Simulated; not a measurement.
Series SivinylX3: PBE-D4/def2-SVP single points on relaxed structures, gas phase. Binding counts from free atoms in the multiplicity of their measured ground term, without zero-point energy. The structures are stationary points that may keep the symmetry of their start.

| species | atoms | state | geometry | HOMO (eV) | LUMO (eV) | gap (eV) | binding per atom (eV) | point group (within 0.1 Å) |
| --- | --- | --- | --- | --- | --- | --- | --- | --- |
| Si(vinyl)(NCO)3 (C5H3N3O3Si) | 15 | singlet | PBE-D4/def2-SVP | -7.20 | -2.16 | 5.04 | 5.60 | – |
| Si(vinyl)(OMe)3 (C5H12O3Si) | 21 | singlet | PBE-D4/def2-SVP | -6.17 | -1.35 | 4.82 | 4.32 | – |
| Si(vinyl)(NHEt)3 (C8H21N3Si) | 33 | singlet | r2SCAN-D4/def2-SVP | -4.89 | -0.96 | 3.93 | 4.19 | – |

Task: Estimate the rows for Si(vinyl)(OAc)3 (C8H12O6Si) (singlet, PBE-D4/def2-SVP geometry).

Result: 
```tsv
species	atoms	state	geometry	HOMO (eV)	LUMO (eV)	gap (eV)	binding per atom (eV)	point group (within 0.1 Å)
Si(vinyl)(OAc)3 (C8H12O6Si)	27	singlet	PBE-D4/def2-SVP	-6.20	-1.82	4.39	4.88	–
```

The gap (eV) runs from 3.93 (Si(vinyl)(NHEt)3) to 5.04 (Si(vinyl)(NCO)3).

Timing: 16 of the runs behind this (inputs of 15 to 33 atoms) took 3.1 s to 4.8 min of wall time each (median 17 s), on 2 to 4 threads of various AMD EPYC, Arm Neoverse and Intel Xeon processors, plus one NVIDIA H100 GPU for 5 of the runs. The hosts and some GPUs were shared, so the times are rough. The program was a development build.
